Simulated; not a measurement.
A set of 12 reactions (isomerisation), with CCSD(T)/CBS values in kJ/mol:

```json
{"reaction": "`CC(C)/C=C/C(C)C` → `C=C(C)C(CC)CC`", "ΔE": "-0.3"}
{"reaction": "`N=C1CCO1` → `CCOC#N`", "ΔE": "5.2"}
{"reaction": "`C1CCOC1` → `OCC1CC1`", "ΔE": "57.4"}
{"reaction": "`C1CCOC1` → `C=CCCO`", "ΔE": "36.3"}
{"reaction": "`COBCN` → `BNCOC`", "ΔE": "45.7"}
{"reaction": "`CCC(C)O` → `CC(C)(C)O`", "ΔE": "-15.8"}
{"reaction": "`C[Si@@H](O)[Si@H](O)Cl` → `O[SiH2]C[SiH](O)Cl`", "ΔE": "-46.1"}
{"reaction": "`C=C/C=C\\O` → `CC1(O)C=C1`", "ΔE": "129.9"}
{"reaction": "`CN(C)[SiH]` → `CN1C[SiH2]1`", "ΔE": "43.8"}
{"reaction": "`BC([SiH3])[SiH2]Cl` → `[SiH3]C([SiH3])BCl`", "ΔE": "1.0"}
{"reaction": "`[CH3][GeH]([CH3])[Br]` → `[GeH3][CH2]CBr`", "ΔE": "183.4"}
{"reaction": "`FBC[SiH3]` → `CB(F)[SiH3]`", "ΔE": "34.9"}
```

Program: an electronic-structure code. Geometries: PBE0-D4/def2-TZVP. ΔE: electronic, gas phase. CCSD(T)/CBS is the MP2 limit (def2-TZVPP, def2-QZVPP) plus CCSD(T) − MP2 in def2-TZVPP, frozen cores. This one scheme is used for every species. Double bonds are as drawn, so ΔE can hold a change between cis and trans. DFT in def2-TZVPP. B3LYP here is the variant with VWN-RPA as its local correlation; programs differ in this. For Br, Ge outer-core shells are correlated without core-valence functions, which leaves a few kJ/mol of doubt a bond. Scalar relativity is left out up to krypton. Each species was taken in one conformer, which may not be the lowest.

(1) Give the mean, mean absolute and largest difference (level minus CCSD(T)/CBS, kJ/mol) for: PBE-D4, PBE0-D4, B3LYP-D4, ωB97X-V, ωB97M-V, B2PLYP, PBE, r2SCAN, B3LYP, CCSD/def2-TZVPP, HF/def2-QZVPP, SCS-MP2/def2-QZVPP, HF/CBS(def2), MP2/CBS(def2). (Best estimate.)

The largest T1 diagnostic in the set is 0.015, for `CN(C)[SiH]` (customary mark 0.02).

CCSD(T)/CBS is a level of theory with its own doubt, and the functionals carry their triple-zeta basis error, so these figures describe this set and don't rank the functionals.

## Answers

(1) The program gave:
```
             level  mean  mean absolute  largest
            PBE-D4   1.2            7.4     20.3
           PBE0-D4   2.2            6.5     22.1
          B3LYP-D4   1.4            4.2     17.5
           ωB97X-V   0.4            5.9     18.0
           ωB97M-V   0.7            3.0      8.7
            B2PLYP   0.8            3.3     10.6
               PBE   1.7            8.6     19.2
            r2SCAN   0.8            5.5    -16.1
             B3LYP   2.1            5.7     18.7
   CCSD/def2-TZVPP   0.6            2.5      5.8
     HF/def2-QZVPP   3.4            7.4    -22.0
SCS-MP2/def2-QZVPP  -1.3            3.7    -11.5
      HF/CBS(def2)   3.4            7.4    -21.9
     MP2/CBS(def2)  -1.9            5.7    -13.3
```

Wall-clock times of runs on species here (10 to 24 atoms): PBE-D4/def2-TZVPP single point (23 runs), 1.2 to 14 s each on 2 to 5 threads, plus one NVIDIA H100 GPU for 4 of the runs; B3LYP-D4/def2-TZVPP single point (23 runs), 2 to 14 s each on 2 to 5 threads, plus one NVIDIA H100 GPU for 4 of the runs; B97M-V/def2-TZVPP single point (12 runs), 3.4 to 22 s each on 2 to 5 threads, plus one NVIDIA H100 GPU for 2 of the runs; MP2/def2-QZVPP single point (22 runs), 7.5 to 58 s each on 2 to 5 threads, plus one NVIDIA H100 GPU for 6 of the runs; CCSD(T)/def2-QZVPP single point, 53 s on one NVIDIA H100 GPU, with 2 threads; CCSD(T)/def2-TZVPP single point (23 runs), 9 s to 17 min each on 2 to 5 threads, plus one NVIDIA H100 GPU for 7 of the runs. They ran on various AMD EPYC, Arm Neoverse and Intel Xeon processors (where recorded). Some hosts and some GPUs were shared with other jobs. The program was a development build.
